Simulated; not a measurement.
Program: an electronic-structure code. Geometries: PBE0-D4/def2-TZVP. ΔE: electronic, gas phase. CCSD(T)/CBS adds triple-zeta CCSD(T) − MP2 to the extrapolated MP2 energy (def2 sets, frozen cores). For Ga outer-core shells are correlated without core-valence functions, which leaves a few kJ/mol of doubt a bond. Scalar relativity is left out up to krypton. Each species was taken in one conformer, which may not be the lowest.

Reaction (ligand exchange at a Ga–C bond): `[SiH3]C[CH2][GaH2]` + `OCC(F)(F)F` → `FC(F)(F)C[O][GaH2]` + `CC[SiH3]`

`[SiH3]C[CH2][GaH2]`:

Cartesian coordinates in Å:
```
Si -0.065 -1.505 0.480
C 0.696 0.124 0.979
C 0.751 0.974 -0.300
Ga -1.061 0.955 -1.140
H -1.247 -1.110 -0.388
H 0.827 -2.301 -0.402
H -0.595 -2.368 1.568
H 0.036 0.589 1.721
H 1.672 -0.003 1.460
H 1.054 2.002 -0.079
H 1.489 0.572 -0.999
H -2.265 1.424 -0.236
H -1.292 0.647 -2.664
```

`OCC(F)(F)F`:

Cartesian coordinates in Å:
```
O -0.874 0.544 -1.246
C -0.710 0.040 0.044
C 0.749 -0.039 0.446
F 1.341 1.153 0.464
F 1.436 -0.814 -0.411
F 0.870 -0.577 1.665
H -0.467 -0.063 -1.871
H -1.210 0.720 0.734
H -1.136 -0.963 0.174
```

`FC(F)(F)C[O][GaH2]`:

```xyz
11

F     0.756   -0.576   -2.101
C     0.380    0.429   -1.310
F     0.110    1.484   -2.087
F     1.445    0.752   -0.550
C    -0.815    0.077   -0.447
O    -0.517   -0.970    0.407
Ga    0.290   -0.716    1.997
H    -1.106    1.004    0.069
H    -1.629   -0.204   -1.124
H     0.797   -2.037    2.634
H     0.289    0.757    2.512
```

`CC[SiH3]`:

```xyz
11

C     0.786   -0.293    1.147
C     0.625   -0.011   -0.344
Si   -1.155    0.284   -0.859
H     1.832   -0.460    1.414
H     0.225   -1.182    1.447
H     0.422    0.541    1.752
H     1.017   -0.844   -0.937
H     1.213    0.867   -0.633
H    -1.721    1.451   -0.125
H    -1.991   -0.908   -0.542
H    -1.252    0.554   -2.319
```

| species | HF/def2-SVP energy (Eh) |
| --- | --- |
| `[SiH3]C[CH2][GaH2]` | -2292.72749 |
| `OCC(F)(F)F` | -450.31177 |
| `FC(F)(F)C[O][GaH2]` | -2373.91103 |
| `CC[SiH3]` | -369.17600 |

**Question.** Work out ΔE.

**Answer.** ΔE = (-2373.91103) + (-369.17600) − (-2292.72749) − (-450.31177) = -0.04777 Eh = -125.4 kJ/mol. CCSD(T)/CBS gives -85.7 kJ/mol.

Largest T1 diagnostic among the species: 0.014.

At CCSD(T), def2-SVP lies −25.5 kJ/mol from the extrapolated value and def2-TZVPP −3.9 kJ/mol. The D4 term adds +5.2 kJ/mol with B3LYP and +2.6 kJ/mol with PBE0; it sums over pairs of atoms, weighted by their polarisabilities, and B3LYP, whose exchange is more repulsive, gets the larger term. Leaving LDA and LC-ωPBE aside and taking each functional with its dispersion term where it has one, the values, not all of them listed here, spread over 17.3 kJ/mol, from B2PLYP to HSE06-D4. LDA lies +13.2 kJ/mol from PBE without D4.

B3LYP here is the variant with VWN-RPA as its local correlation; programs differ in this.

Wall-clock times of runs on species here (9 to 13 atoms): HSE06-D4/def2-TZVPP single point, 3 s on 2 threads; PBE0-D4/def2-TZVPP single point (4 runs), 0.8 to 4.8 s each on 2 to 4 threads; LC-wPBE/def2-TZVPP single point (3 runs), 0.75 to 4 s each on 4 threads; PBE0-D4/def2-TZVP relaxation (4 runs), 7.5 s to 2 min each on 2 to 4 threads; CCSD(T)/def2-TZVPP single point (4 runs), 11 s to 4.9 min each on 2 to 4 threads, plus one NVIDIA H100 GPU for one of the runs; PBE0-D4/def2-TZVP vibrational analysis (4 runs), 39 s to 4.6 min each on 2 to 4 threads. They ran on various AMD EPYC and Arm Neoverse processors (where recorded). Some hosts and some GPUs were shared, and the program was a development build.
